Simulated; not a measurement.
Results of a calculation; reference values are marked as such.
All-electron atom: Es91+ in [He] 2s2 2p4.

Code: a radial shooting solver on a logarithmic mesh with Libxc functionals. Model: Dirac Kohn-Sham, LB94 model potential, spin-unpolarised, spherical densities, finite nucleus; open shells fill j = l - 1/2 first; Fermi nuclear charge, rms radius 5.85 fm (estimated from 0.836 A^(1/3) + 0.57 fm).

Energy parts (eV):
| part | energy |
|---|---|
| kinetic | 747241.55 |
| electron-nucleus | -1294550.55 |
| Hartree | 23323.17 |
(The LB94 potential has no energy functional, so no total or exchange-correlation energy is given.)

Orbitals (lengths in bohr, moments of r in powers of bohr):
orbital,occ.,eigenvalue (eV),<1/r>
1s1/2,2,-150273.1,140.9
2s1/2,2,-37059.80,37.02
2p1/2,2,-36489.21,37.07
2p3/2,2,-30625.12,25.44

The highest occupied level is 2p3/2 at -30625 eV. The density falls to 0.001 e/bohr^3 at r = 0.23 bohr. Summed over all electrons, <r^2> = 0.01633 bohr^2, which gives a Langevin (diamagnetic) susceptibility term of -0.0129 x 10^-6 cm^3/mol. For comparison, the ionisation energy in NIST's Atomic Spectra Database is 30700 eV (theoretical). In exact Kohn-Sham theory the highest level is minus the ionisation energy, but local and semilocal functionals leave it too shallow, through self-interaction and a potential that decays too fast; potentials with the right tail come closer. The electron density at the nucleus is 1.069e+07 e/bohr^3.

Beside tabulated values, note that spin-unpolarised runs miss the spin-polarisation part of the exchange energy of open shells.

Timing: the run behind this took 0.05 s (wall time) on one thread (processor not recorded).
